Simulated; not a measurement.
```yaml
crystal:
  periodic: [false, false, false]
  atoms:
    - {symbol: Ru, position_ang: [-0.258653, 0.561958, -1.100993]}
    - {symbol: C, position_ang: [-1.692519, 0.485745, 0.576845]}
    - {symbol: C, position_ang: [-0.595690, -0.419657, 0.863981]}
    - {symbol: C, position_ang: [-0.833082, -1.887235, 1.113022]}
    - {symbol: C, position_ang: [0.721458, 0.166906, 0.853906]}
    - {symbol: C, position_ang: [1.974182, -0.637082, 1.091482]}
    - {symbol: C, position_ang: [0.778582, 1.586190, 0.557953]}
    - {symbol: H, position_ang: [-2.682537, 0.026757, 0.424919]}
    - {symbol: H, position_ang: [-0.919050, -2.071363, 2.205996]}
    - {symbol: H, position_ang: [-1.783441, -2.215979, 0.650264]}
    - {symbol: H, position_ang: [-0.019170, -2.529951, 0.727864]}
    - {symbol: H, position_ang: [2.182703, -0.689920, 2.182170]}
    - {symbol: H, position_ang: [2.848233, -0.153453, 0.614483]}
    - {symbol: H, position_ang: [1.902384, -1.674255, 0.713343]}
    - {symbol: H, position_ang: [1.780016, 2.014045, 0.390754]}
    - {symbol: H, position_ang: [-1.731577, 1.474061, 1.061877]}
    - {symbol: H, position_ang: [0.076354, 2.279186, 1.048037]}
    - {symbol: C, position_ang: [1.326345, 0.386772, -2.152946]}
    - {symbol: O, position_ang: [2.310132, 0.290619, -2.764055]}
    - {symbol: C, position_ang: [-0.971225, 2.148450, -1.886267]}
    - {symbol: O, position_ang: [-1.414128, 3.135341, -2.306638]}
    - {symbol: C, position_ang: [-1.202322, -0.739141, -2.133524]}
    - {symbol: O, position_ang: [-1.796995, -1.537995, -2.732464]}
basis:
  gaussian: {orbitals: def2-TZVP}
total_charge: 1
magnetization: {spin_polarized: true, initial_magnetization: 1}
hamiltonian: {xc: pbe0, dispersion: d4}
scf: {omitted_lower_state_checks: [starts]}
output: {orbitals: {seedname: orbitals}}
```

```sh
$ dft run in.yaml --threads 4 --pin off --events-out ev --progress --plain --max-ram 6963MiB
```

Task: Does this run fit into the memory that it is given?

Result: No. It has 472 basis functions, and the program plans for 7.13 GiB where 6.79 GiB are given.

The PBE0-D4/def2-TZVP single point behind this (23 atoms in its input) lasted 11 s of wall time on 4 threads of Arm Neoverse V1. The host was shared, and the program was a development build.
